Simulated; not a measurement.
`CBCN` + `F/C=C\CF` → `NCB/C=C/F` + `CCF`  (formal exchange of groups at a B–C bond)

Gas-phase electronic energies from the program, PBE0-D4/def2-TZVP geometries. CCSD(T)/CBS is the MP2 limit (def2-TZVPP, def2-QZVPP) plus CCSD(T) − MP2 in def2-TZVPP, frozen cores. Double bonds are as drawn, so ΔE can hold a change between cis and trans. Functionals use def2-TZVPP. Each species was taken in one conformer, which may not be the lowest.

```tsv
species	ωB97X-V energy (Eh)
`CBCN`	-160.63024
`F/C=C\CF`	-316.40605
`NCB/C=C/F`	-297.96773
`CCF`	-179.07912
```

Q: Work out ΔE.

A: ΔE = (-297.96773) + (-179.07912) − (-160.63024) − (-316.40605) = -0.01056 Eh = -27.7 kJ/mol. CCSD(T)/CBS gives -28.0 kJ/mol.

Largest T1 diagnostic among the species: 0.012.

Wall times of runs on species here: CCSD(T)/def2-TZVPP single point (4 runs), 9.5 s to 8.6 min each. They ran on 2 to 4 threads of Arm Neoverse V1 or Arm Neoverse V2 (where recorded). Some shared hosts; development build.
